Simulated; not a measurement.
# Nudged elastic band run: B₂FH₃O

input.yaml

```yaml
crystal:
  periodic: [false, false, false]
  atoms:
    - { symbol: B, position_ang: [-0.734401, 0.973761, -0.152965] }
    - { symbol: B, position_ang: [0.287625, -0.378645, -0.138351] }
    - { symbol: O, position_ang: [0.693454, -0.931658, 1.029928] }
    - { symbol: F, position_ang: [0.716622, -0.930419, -1.286933] }
    - { symbol: H, position_ang: [-1.929126, 0.867079, -0.174113] }
    - { symbol: H, position_ang: [-0.305567, 2.094157, -0.156643] }
    - { symbol: H, position_ang: [1.271393, -1.694284, 0.879076] }
basis:
  gaussian: { orbitals: "6-31G*" }
hamiltonian:
  xc: pbe0
  dispersion: d4
neb:
  order_check: false
  images: 4
  f_tol: 0.05
  max_iterations: 60
  climbing: false
  final_atoms:
    - { symbol: B, position_ang: [-0.64434262, 0.85405185, -0.10295806] }
    - { symbol: B, position_ang: [0.37093614, -0.48512591, -0.3560708] }
    - { symbol: O, position_ang: [0.94573137, -1.25961187, 0.59922323] }
    - { symbol: F, position_ang: [0.65304484, -0.84001484, -1.61323503] }
    - { symbol: H, position_ang: [-1.83649513, 0.74385523, -0.018993] }
    - { symbol: H, position_ang: [-0.2150985, 1.97044821, -0.00409564] }
    - { symbol: H, position_ang: [0.72622391, -0.98361168, 1.49612831] }
  initial_path:
    images:
      - { positions_ang: [[-0.734401, 0.973761, -0.152965], [0.287625, -0.378645, -0.138351], [0.693454, -0.931658, 1.029928], [0.716622, -0.930419, -1.286933], [-1.929126, 0.867079, -0.174113], [-0.305567, 2.094157, -0.156643], [1.271393, -1.694284, 0.879076]] }
      - { positions_ang: [[-0.65828395, 0.87260406, -0.10169663], [0.35744036, -0.46261664, -0.20007752], [0.82468749, -1.08667183, 0.88851504], [0.73536736, -0.94902018, -1.39552874], [-1.83884908, 0.7606494, -0.08054554], [-0.23568698, 1.98048365, -0.06897518], [0.8153248, -1.11543746, 0.95830757]] }
      - { positions_ang: [[-0.5821669, 0.77144713, -0.05042826], [0.42725572, -0.54658827, -0.26180404], [0.95592098, -1.24168567, 0.74710208], [0.75411272, -0.96762135, -1.50412448], [-1.74857215, 0.65421979, 0.01302191], [-0.16580697, 1.86681029, 0.01869265], [0.3592566, -0.53659093, 1.03753913]] }
      - { positions_ang: [[-0.56415522, 0.7475053, -0.04042687], [0.44391795, -0.56788445, -0.305348], [1.00637645, -1.30727644, 0.66096113], [0.74139729, -0.94954052, -1.56938488], [-1.73004598, 0.62957504, 0.04404591], [-0.14771327, 1.84206854, 0.04920212], [0.25022278, -0.39445646, 1.16094959]] }
      - { positions_ang: [[-0.60424892, 0.80077858, -0.07169247], [0.40742705, -0.52650518, -0.3307094], [0.97605391, -1.28344415, 0.63009218], [0.69722106, -0.89477768, -1.59130996], [-1.78327056, 0.68671513, 0.01252645], [-0.18140588, 1.90625838, 0.02255324], [0.48822334, -0.68903407, 1.32853895]] }
      - { positions_ang: [[-0.64434262, 0.85405185, -0.10295806], [0.37093614, -0.48512591, -0.3560708], [0.94573137, -1.25961187, 0.59922323], [0.65304484, -0.84001484, -1.61323503], [-1.83649513, 0.74385523, -0.018993], [-0.2150985, 1.97044821, -0.00409564], [0.72622391, -0.98361168, 1.49612831]] }
```

Run as:

```bash
$ dft run input.yaml --threads 1 --pin off --max-ram 2048MiB --backend cpu --events-out ev --progress --plain --runs-dir out
```

Output, in part (warnings, iteration lines, the closing report on the highest movable image, with atoms numbered from 0):

```
NEB end point (image 0): max|allowed force component| = 4.256e-3 eV/Å (the criterion of neb.relax_end_points is 1.000e-2)
NEB end point (image 5): max|allowed force component| = 1.124e-2 eV/Å (the criterion of neb.relax_end_points is 1.000e-2)
NEB iter   1: max|band force component| = 1.640e4 eV/Å  barrier→ = 1020.5520 eV  barrier← = 1020.4732 eV  Δτ_max = 0.1855 Å  (141 SCF iters)
NEB iter   2: max|band force component| = 1.061e3 eV/Å  barrier→ = 143.3558 eV  barrier← = 143.2770 eV  Δτ_max = 0.1665 Å  (111 SCF iters)
NEB iter   3: max|band force component| = 9.427e2 eV/Å  barrier→ = 129.3463 eV  barrier← = 129.2675 eV  Δτ_max = 0.1992 Å  (113 SCF iters)
NEB iter   4: max|band force component| = 4.739e2 eV/Å  barrier→ = 68.2131 eV  barrier← = 68.1342 eV  Δτ_max = 0.1963 Å  (114 SCF iters)
NEB iter   5: max|band force component| = 2.145e2 eV/Å  barrier→ = 36.5060 eV  barrier← = 36.4272 eV  Δτ_max = 0.1928 Å  (110 SCF iters)
NEB iter   6: max|band force component| = 1.539e2 eV/Å  barrier→ = 26.1751 eV  barrier← = 26.0963 eV  Δτ_max = 0.2000 Å  (111 SCF iters)
NEB iter   7: max|band force component| = 9.903e1 eV/Å  barrier→ = 15.6243 eV  barrier← = 15.5455 eV  Δτ_max = 0.0949 Å  (105 SCF iters)
NEB iter   8: max|band force component| = 7.071e1 eV/Å  barrier→ = 10.9415 eV  barrier← = 10.8626 eV  Δτ_max = 0.0951 Å  (105 SCF iters)
NEB iter   9: max|band force component| = 5.895e1 eV/Å  barrier→ = 9.0598 eV  barrier← = 8.9809 eV  Δτ_max = 0.1847 Å  (105 SCF iters)
NEB iter  10: max|band force component| = 2.936e1 eV/Å  barrier→ = 4.3607 eV  barrier← = 4.2819 eV  Δτ_max = 0.1886 Å  (112 SCF iters)
NEB iter  11: max|band force component| = 1.392e1 eV/Å  barrier→ = 4.6387 eV  barrier← = 4.5599 eV  Δτ_max = 0.0982 Å  (113 SCF iters)
NEB iter  12: max|band force component| = 9.460e0 eV/Å  barrier→ = 2.4005 eV  barrier← = 2.3217 eV  Δτ_max = 0.0957 Å  (107 SCF iters)
NEB iter  13: max|band force component| = 4.781e0 eV/Å  barrier→ = 0.7845 eV  barrier← = 0.7057 eV  Δτ_max = 0.1763 Å  (109 SCF iters)
NEB iter  14: max|band force component| = 3.917e0 eV/Å  barrier→ = 0.7117 eV  barrier← = 0.6328 eV  Δτ_max = 0.1789 Å  (112 SCF iters)
NEB iter  15: max|band force component| = 7.241e0 eV/Å  barrier→ = 1.5508 eV  barrier← = 1.4720 eV  Δτ_max = 0.0878 Å  (110 SCF iters)
NEB iter  16: max|band force component| = 3.277e0 eV/Å  barrier→ = 0.4801 eV  barrier← = 0.4012 eV  Δτ_max = 0.1794 Å  (108 SCF iters)
NEB iter  17: max|band force component| = 5.280e0 eV/Å  barrier→ = 0.4757 eV  barrier← = 0.3968 eV  Δτ_max = 0.0737 Å  (107 SCF iters)
NEB iter  18: max|band force component| = 1.139e0 eV/Å  barrier→ = 0.4689 eV  barrier← = 0.3900 eV  Δτ_max = 0.0624 Å  (99 SCF iters)
NEB iter  19: max|band force component| = 4.479e-1 eV/Å  barrier→ = 0.4473 eV  barrier← = 0.3685 eV  Δτ_max = 0.0571 Å  (96 SCF iters)
NEB iter  20: max|band force component| = 4.799e-1 eV/Å  barrier→ = 0.4366 eV  barrier← = 0.3577 eV  Δτ_max = 0.0205 Å  (95 SCF iters)
NEB iter  21: max|band force component| = 1.435e-1 eV/Å  barrier→ = 0.4346 eV  barrier← = 0.3558 eV  Δτ_max = 0.0042 Å  (96 SCF iters)
NEB iter  22: max|band force component| = 3.710e-2 eV/Å  barrier→ = 0.4348 eV  barrier← = 0.3560 eV  Δτ_max = 0.0000 Å  (185 SCF iters)
Total energy: -6159.77576381 eV, -226.3675840739 hartree
Atom 0 at    -0.700180     0.876292    -0.193506 Å, force     0.036889    -0.000923     0.038533 eV/Å
Atom 1 at     0.305162    -0.485452    -0.280290 Å, force     0.035455    -0.020389    -0.001402 eV/Å
Atom 2 at     0.602922    -1.293038     0.783772 Å, force     0.187063    -0.182517    -0.152735 eV/Å
Atom 3 at     0.773994    -0.885766    -1.465835 Å, force    -0.140304    -0.004521    -0.086160 eV/Å
Atom 4 at    -1.890496     0.777827    -0.330965 Å, force     0.055190    -0.016860    -0.007521 eV/Å
Atom 5 at    -0.295922     1.983813     0.027466 Å, force     0.015136     0.019403     0.026136 eV/Å
Atom 6 at     1.204520    -0.973684     1.459357 Å, force    -0.189429     0.205806     0.183150 eV/Å
Dipole moment:     0.142380     0.227641     0.339928 e Å
```

It converged. No image climbed, so the highest image needn't sit at the top of the path.

Final band:

| image | path coordinate (Å) | energy (eV) |
| --- | --- | --- |
| 0 | 0.00 | 0.00 |
| 1 | 0.40 | 0.10 |
| 2 | 0.81 | 0.38 |
| 3 | 1.21 | 0.43 |
| 4 | 1.61 | 0.16 |
| 5 | 2.02 | 0.08 |

Time of the run: 85 s on 1 thread of Intel(R) Xeon(R) 6975P-C (Granite Rapids), with other jobs on the host, peak memory 0.24 GiB.
